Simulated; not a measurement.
# Molecular dynamics of CH₃BFO

The input (input.yaml):

```yaml
crystal:
  periodic: [false, false, false]
  atoms:
    - { symbol: C, position_ang: [-0.7043, 0.321927, 0.437373] }
    - { symbol: O, position_ang: [0.064525, -0.556665, -0.393497] }
    - { symbol: B, position_ang: [1.372521, -0.31137, -0.633105] }
    - { symbol: F, position_ang: [2.073013, -1.140693, -1.404683] }
    - { symbol: H, position_ang: [-1.104235, -0.258245, 1.285263] }
    - { symbol: H, position_ang: [-0.094487, 1.159155, 0.817785] }
    - { symbol: H, position_ang: [-1.545738, 0.717892, -0.154836] }
magnetization:
  spin_polarized: true
  initial_magnetization: 1
basis:
  gaussian: { orbitals: "6-31G*" }
hamiltonian:
  xc: pbe
  dispersion: d4
md:
  timestep: 0.5
  n_steps: 150
  ensemble: nvt_langevin
  temperature: 300.0
  initial_velocities: maxwell_boltzmann
  seed: 571691
  friction: 0.005
```

Launched with:

```bash
$ dft run input.yaml --threads 1 --pin off --max-ram 2048MiB --backend cpu --events-out ev --progress --plain --runs-dir out
```

It starts from a relaxed structure.

Output, in part (one step line in 2, the closing report, with atoms numbered from 0):

```
md step     0: t =     0.00 fs  T =   257.1 K  F+E_penalty+E_count = -6519.05360260 eV  E_kin = 0.232668 eV  (28 SCF iters)
md step     2: t =     1.00 fs  T =   223.9 K  F+E_penalty+E_count = -6519.03356948 eV  E_kin = 0.202616 eV  (32 SCF iters)
md step     4: t =     2.00 fs  T =   177.5 K  F+E_penalty+E_count = -6518.99181740 eV  E_kin = 0.160572 eV  (32 SCF iters)
md step     6: t =     3.00 fs  T =   149.3 K  F+E_penalty+E_count = -6518.95968461 eV  E_kin = 0.135112 eV  (32 SCF iters)
md step     8: t =     4.00 fs  T =   141.3 K  F+E_penalty+E_count = -6518.94616027 eV  E_kin = 0.127847 eV  (32 SCF iters)
md step    10: t =     5.00 fs  T =   122.5 K  F+E_penalty+E_count = -6518.93512384 eV  E_kin = 0.110816 eV  (31 SCF iters)
md step    12: t =     6.00 fs  T =   102.0 K  F+E_penalty+E_count = -6518.91585459 eV  E_kin = 0.092252 eV  (31 SCF iters)
md step    14: t =     7.00 fs  T =    75.9 K  F+E_penalty+E_count = -6518.89494400 eV  E_kin = 0.068661 eV  (33 SCF iters)
md step    16: t =     8.00 fs  T =    70.4 K  F+E_penalty+E_count = -6518.89304633 eV  E_kin = 0.063698 eV  (26 SCF iters)
md step    18: t =     9.00 fs  T =    93.5 K  F+E_penalty+E_count = -6518.92384560 eV  E_kin = 0.084581 eV  (30 SCF iters)
md step    20: t =    10.00 fs  T =   160.2 K  F+E_penalty+E_count = -6518.97510478 eV  E_kin = 0.144910 eV  (31 SCF iters)
md step    22: t =    11.00 fs  T =   215.6 K  F+E_penalty+E_count = -6519.01394388 eV  E_kin = 0.195103 eV  (31 SCF iters)
md step    24: t =    12.00 fs  T =   218.0 K  F+E_penalty+E_count = -6519.01815755 eV  E_kin = 0.197271 eV  (32 SCF iters)
md step    26: t =    13.00 fs  T =   195.1 K  F+E_penalty+E_count = -6518.99891879 eV  E_kin = 0.176495 eV  (32 SCF iters)
md step    28: t =    14.00 fs  T =   183.0 K  F+E_penalty+E_count = -6518.98653407 eV  E_kin = 0.165581 eV  (32 SCF iters)
md step    30: t =    15.00 fs  T =   190.8 K  F+E_penalty+E_count = -6518.98663130 eV  E_kin = 0.172622 eV  (32 SCF iters)
md step    32: t =    16.00 fs  T =   180.4 K  F+E_penalty+E_count = -6518.97486783 eV  E_kin = 0.163269 eV  (32 SCF iters)
md step    34: t =    17.00 fs  T =   138.0 K  F+E_penalty+E_count = -6518.93490572 eV  E_kin = 0.124876 eV  (32 SCF iters)
md step    36: t =    18.00 fs  T =   107.3 K  F+E_penalty+E_count = -6518.88678813 eV  E_kin = 0.097069 eV  (31 SCF iters)
md step    38: t =    19.00 fs  T =    88.4 K  F+E_penalty+E_count = -6518.86983068 eV  E_kin = 0.079975 eV  (25 SCF iters)
md step    40: t =    20.00 fs  T =   117.7 K  F+E_penalty+E_count = -6518.89764881 eV  E_kin = 0.106459 eV  (32 SCF iters)
md step    42: t =    21.00 fs  T =   161.9 K  F+E_penalty+E_count = -6518.93854853 eV  E_kin = 0.146502 eV  (32 SCF iters)
md step    44: t =    22.00 fs  T =   184.1 K  F+E_penalty+E_count = -6518.96222136 eV  E_kin = 0.166598 eV  (32 SCF iters)
md step    46: t =    23.00 fs  T =   190.8 K  F+E_penalty+E_count = -6518.96177623 eV  E_kin = 0.172680 eV  (31 SCF iters)
md step    48: t =    24.00 fs  T =   182.0 K  F+E_penalty+E_count = -6518.94688604 eV  E_kin = 0.164690 eV  (31 SCF iters)
md step    50: t =    25.00 fs  T =   197.8 K  F+E_penalty+E_count = -6518.94353417 eV  E_kin = 0.179010 eV  (32 SCF iters)
md step    52: t =    26.00 fs  T =   222.7 K  F+E_penalty+E_count = -6518.96010340 eV  E_kin = 0.201538 eV  (32 SCF iters)
md step    54: t =    27.00 fs  T =   213.8 K  F+E_penalty+E_count = -6518.96651340 eV  E_kin = 0.193467 eV  (31 SCF iters)
md step    56: t =    28.00 fs  T =   183.1 K  F+E_penalty+E_count = -6518.93825875 eV  E_kin = 0.165693 eV  (30 SCF iters)
md step    58: t =    29.00 fs  T =   128.6 K  F+E_penalty+E_count = -6518.88707704 eV  E_kin = 0.116326 eV  (32 SCF iters)
md step    60: t =    30.00 fs  T =    96.5 K  F+E_penalty+E_count = -6518.85997938 eV  E_kin = 0.087281 eV  (33 SCF iters)
md step    62: t =    31.00 fs  T =   132.7 K  F+E_penalty+E_count = -6518.88088845 eV  E_kin = 0.120042 eV  (32 SCF iters)
md step    64: t =    32.00 fs  T =   183.2 K  F+E_penalty+E_count = -6518.92725552 eV  E_kin = 0.165780 eV  (30 SCF iters)
md step    66: t =    33.00 fs  T =   208.9 K  F+E_penalty+E_count = -6518.95827674 eV  E_kin = 0.189034 eV  (31 SCF iters)
md step    68: t =    34.00 fs  T =   210.3 K  F+E_penalty+E_count = -6518.95555998 eV  E_kin = 0.190250 eV  (31 SCF iters)
md step    70: t =    35.00 fs  T =   199.7 K  F+E_penalty+E_count = -6518.93549518 eV  E_kin = 0.180708 eV  (31 SCF iters)
md step    72: t =    36.00 fs  T =   187.6 K  F+E_penalty+E_count = -6518.93433273 eV  E_kin = 0.169721 eV  (32 SCF iters)
md step    74: t =    37.00 fs  T =   194.2 K  F+E_penalty+E_count = -6518.94273571 eV  E_kin = 0.175718 eV  (32 SCF iters)
md step    76: t =    38.00 fs  T =   197.3 K  F+E_penalty+E_count = -6518.93862215 eV  E_kin = 0.178522 eV  (32 SCF iters)
md step    78: t =    39.00 fs  T =   156.4 K  F+E_penalty+E_count = -6518.90879032 eV  E_kin = 0.141553 eV  (31 SCF iters)
md step    80: t =    40.00 fs  T =   120.0 K  F+E_penalty+E_count = -6518.87704947 eV  E_kin = 0.108592 eV  (32 SCF iters)
md step    82: t =    41.00 fs  T =   122.1 K  F+E_penalty+E_count = -6518.87043611 eV  E_kin = 0.110491 eV  (32 SCF iters)
md step    84: t =    42.00 fs  T =   138.0 K  F+E_penalty+E_count = -6518.89524835 eV  E_kin = 0.124843 eV  (31 SCF iters)
md step    86: t =    43.00 fs  T =   179.5 K  F+E_penalty+E_count = -6518.92469338 eV  E_kin = 0.162413 eV  (31 SCF iters)
md step    88: t =    44.00 fs  T =   196.8 K  F+E_penalty+E_count = -6518.94097035 eV  E_kin = 0.178041 eV  (32 SCF iters)
md step    90: t =    45.00 fs  T =   217.3 K  F+E_penalty+E_count = -6518.94118160 eV  E_kin = 0.196590 eV  (31 SCF iters)
md step    92: t =    46.00 fs  T =   188.8 K  F+E_penalty+E_count = -6518.93398427 eV  E_kin = 0.170838 eV  (32 SCF iters)
md step    94: t =    47.00 fs  T =   202.4 K  F+E_penalty+E_count = -6518.93682129 eV  E_kin = 0.183094 eV  (32 SCF iters)
md step    96: t =    48.00 fs  T =   236.0 K  F+E_penalty+E_count = -6518.94436284 eV  E_kin = 0.213547 eV  (29 SCF iters)
md step    98: t =    49.00 fs  T =   224.4 K  F+E_penalty+E_count = -6518.93843392 eV  E_kin = 0.203077 eV  (31 SCF iters)
md step   100: t =    50.00 fs  T =   194.4 K  F+E_penalty+E_count = -6518.90775794 eV  E_kin = 0.175930 eV  (31 SCF iters)
md step   102: t =    51.00 fs  T =   153.0 K  F+E_penalty+E_count = -6518.87057884 eV  E_kin = 0.138431 eV  (32 SCF iters)
md step   104: t =    52.00 fs  T =   136.7 K  F+E_penalty+E_count = -6518.86158936 eV  E_kin = 0.123730 eV  (33 SCF iters)
md step   106: t =    53.00 fs  T =   153.8 K  F+E_penalty+E_count = -6518.88632834 eV  E_kin = 0.139159 eV  (32 SCF iters)
md step   108: t =    54.00 fs  T =   199.2 K  F+E_penalty+E_count = -6518.91897532 eV  E_kin = 0.180242 eV  (32 SCF iters)
md step   110: t =    55.00 fs  T =   209.9 K  F+E_penalty+E_count = -6518.93808042 eV  E_kin = 0.189938 eV  (32 SCF iters)
md step   112: t =    56.00 fs  T =   209.6 K  F+E_penalty+E_count = -6518.94451307 eV  E_kin = 0.189668 eV  (32 SCF iters)
md step   114: t =    57.00 fs  T =   208.8 K  F+E_penalty+E_count = -6518.94690518 eV  E_kin = 0.188960 eV  (32 SCF iters)
md step   116: t =    58.00 fs  T =   222.1 K  F+E_penalty+E_count = -6518.95569660 eV  E_kin = 0.200939 eV  (32 SCF iters)
md step   118: t =    59.00 fs  T =   230.4 K  F+E_penalty+E_count = -6518.96095304 eV  E_kin = 0.208508 eV  (32 SCF iters)
md step   120: t =    60.00 fs  T =   202.4 K  F+E_penalty+E_count = -6518.94398880 eV  E_kin = 0.183149 eV  (31 SCF iters)
md step   122: t =    61.00 fs  T =   170.7 K  F+E_penalty+E_count = -6518.90252762 eV  E_kin = 0.154470 eV  (32 SCF iters)
md step   124: t =    62.00 fs  T =   124.9 K  F+E_penalty+E_count = -6518.85062335 eV  E_kin = 0.113052 eV  (32 SCF iters)
md step   126: t =    63.00 fs  T =    92.5 K  F+E_penalty+E_count = -6518.81325696 eV  E_kin = 0.083706 eV  (32 SCF iters)
md step   128: t =    64.00 fs  T =    88.0 K  F+E_penalty+E_count = -6518.80160256 eV  E_kin = 0.079581 eV  (32 SCF iters)
md step   130: t =    65.00 fs  T =    97.6 K  F+E_penalty+E_count = -6518.81598988 eV  E_kin = 0.088332 eV  (32 SCF iters)
md step   132: t =    66.00 fs  T =   133.0 K  F+E_penalty+E_count = -6518.84655134 eV  E_kin = 0.120344 eV  (32 SCF iters)
md step   134: t =    67.00 fs  T =   174.4 K  F+E_penalty+E_count = -6518.88081247 eV  E_kin = 0.157796 eV  (32 SCF iters)
md step   136: t =    68.00 fs  T =   204.6 K  F+E_penalty+E_count = -6518.91170274 eV  E_kin = 0.185152 eV  (31 SCF iters)
md step   138: t =    69.00 fs  T =   226.8 K  F+E_penalty+E_count = -6518.94235442 eV  E_kin = 0.205195 eV  (31 SCF iters)
md step   140: t =    70.00 fs  T =   269.9 K  F+E_penalty+E_count = -6518.97094926 eV  E_kin = 0.244170 eV  (32 SCF iters)
md step   142: t =    71.00 fs  T =   287.2 K  F+E_penalty+E_count = -6518.98880097 eV  E_kin = 0.259874 eV  (32 SCF iters)
md step   144: t =    72.00 fs  T =   269.2 K  F+E_penalty+E_count = -6518.98095243 eV  E_kin = 0.243551 eV  (31 SCF iters)
md step   146: t =    73.00 fs  T =   232.4 K  F+E_penalty+E_count = -6518.95032641 eV  E_kin = 0.210287 eV  (32 SCF iters)
md step   148: t =    74.00 fs  T =   195.0 K  F+E_penalty+E_count = -6518.91098584 eV  E_kin = 0.176422 eV  (32 SCF iters)
md step   150: t =    75.00 fs  T =   168.3 K  F+E_penalty+E_count = -6518.88390844 eV  E_kin = 0.152298 eV  (29 SCF iters)
Total energy: -6518.88392853 eV, -239.5645657154 hartree
Atom 0 at    -0.680566     0.090452     0.727186 Å, force     0.396995    -0.776504    -0.573564 eV/Å
Atom 1 at     0.041817    -0.526470    -0.368697 Å, force    -2.051790    -0.479862    -0.145645 eV/Å
Atom 2 at     1.339029    -0.376856    -0.532131 Å, force     1.630303     0.477786     0.075561 eV/Å
Atom 3 at     2.037488    -0.995571    -1.488925 Å, force    -0.265285    -0.067831    -0.024297 eV/Å
Atom 4 at    -0.707814    -0.662909     1.541503 Å, force    -0.075784     0.581067     0.045252 eV/Å
Atom 5 at    -0.156406     1.002080     0.932806 Å, force     0.566342     0.751009     1.007486 eV/Å
Atom 6 at    -1.690143     0.406123     0.435384 Å, force    -0.200783    -0.485664    -0.384794 eV/Å
Dipole moment:    -0.350752     0.169741     0.331493 e Å
```

The run went to its last step. The mean temperature of the second half is 38 % below the set value. A run of 0.075 ps of so small a system gives no equilibrium averages.

The same pairs are bonded in the first frame and the last. Pairs count as bonded within 1.25 times the sum of covalent radii (0.12 Å more for H–H).

Last frame:

```xyz
7
Properties=species:S:1:pos:R:3
C -0.681 0.090 0.727
O 0.042 -0.526 -0.369
B 1.339 -0.377 -0.532
F 2.038 -0.996 -1.489
H -0.708 -0.663 1.542
H -0.156 1.002 0.933
H -1.690 0.406 0.435
```

Time of the run: 4.7 min on 1 thread of Arm Neoverse V2, on a shared host, peak memory 0.1 GiB.
